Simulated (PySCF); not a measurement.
Isomers of C3H6N2OSi.

All values: PBE0/pcSseg-1 (PySCF) at GFN2-xTB geometries, gas phase, one conformer each.

(1) Rank by dipole moment, highest first.
A. `[O:1]=[CH:2][NH:3][Si@H:4]1[CH2:5][CH:6]=[N:7]1` with O1–C2–N3–Si4 -3°, C2–N3–Si4–C5 88°
B. `[CH3:1][C:2](=[O:3])[NH:4][SiH2:5][C:6]#[N:7]` with C1–C2–N4–Si5 -179°, C2–N4–Si5–C6 65°
C. `Cc1nnc([SiH3])o1`

(2) Rank by the lowest IAO charge on any atom, highest value first.
A. `Cc1nnc([SiH3])o1`
B. `[CH3:1][C:2](=[O:3])[NH:4][SiH2:5][C:6]#[N:7]` with C1–C2–N4–Si5 -179°, C2–N4–Si5–C6 65°
C. `[N:1]#[C:2]/[C:3]([CH2:4][OH:5])=[N:6]/[SiH3:7]` with C2–C3–C4–O5 -164°, C3–C4–O5–H 68°

(3) Rank by the lowest Hirshfeld charge on any atom, lowest value first.
A. `[N:1]#[C:2]/[C:3]([CH2:4][OH:5])=[N:6]/[SiH3:7]` with C2–C3–C4–O5 -164°, C3–C4–O5–H 68°
B. `[O:1]=[CH:2][NH:3][Si@H:4]1[CH2:5][CH:6]=[N:7]1` with O1–C2–N3–Si4 -3°, C2–N3–Si4–C5 88°
C. `[CH3:1][C:2](=[O:3])[NH:4][SiH2:5][C:6]#[N:7]` with C1–C2–N4–Si5 -179°, C2–N4–Si5–C6 65°
D. `CC1=NN=C([SiH3])O1`

Results:

(1) B (6.12 D), C (3.36 D), A (2.01 D).

(2) A (-0.446 e), C (-0.517 e), B (-0.617 e).

(3) B (-0.296 e), C (-0.249 e), A (-0.215 e), D (-0.159 e).

All values together:

```
            SMILES  μ (D)  HOMO (eV)  LUMO (eV)  lowest IAO charge (e)  highest IAO charge (e)  lowest Hirshfeld charge (e)  highest Hirshfeld charge (e)
  Cc1nnc([SiH3])o1   3.36      -7.87      -0.73             -0.446 (C)             +0.628 (Si)                   -0.159 (N)                   +0.335 (Si)
  CC(=O)N[SiH2]C#N   6.12      -8.15      -0.59             -0.617 (N)             +0.899 (Si)                   -0.249 (O)                   +0.417 (Si)
N#C/C(CO)=N/[SiH3]   3.43      -7.74      -2.32             -0.517 (O)             +0.736 (Si)                   -0.215 (N)                   +0.341 (Si)
  O=CN[Si@H]1CC=N1   2.01      -6.93      -0.45             -0.610 (N)             +1.133 (Si)                   -0.296 (N)                   +0.443 (Si)
```

Conformers: `[CH3:1][C:2](=[O:3])[NH:4][SiH2:5][C:6]#[N:7]` with C1–C2–N4–Si5 -179°, C2–N4–Si5–C6 65°; `[N:1]#[C:2]/[C:3]([CH2:4][OH:5])=[N:6]/[SiH3:7]` with C2–C3–C4–O5 -164°, C3–C4–O5–H 68°; `[O:1]=[CH:2][NH:3][Si@H:4]1[CH2:5][CH:6]=[N:7]1` with O1–C2–N3–Si4 -3°, C2–N3–Si4–C5 88°.

Timing: 4 timed runs behind this (PBE0/pcSseg-1 NMR shielding; inputs of 13 atoms) needed 18 to 52 s of wall time each, on one thread of various Arm Neoverse and Intel Xeon processors (where recorded). Some hosts were shared, so the times are rough.
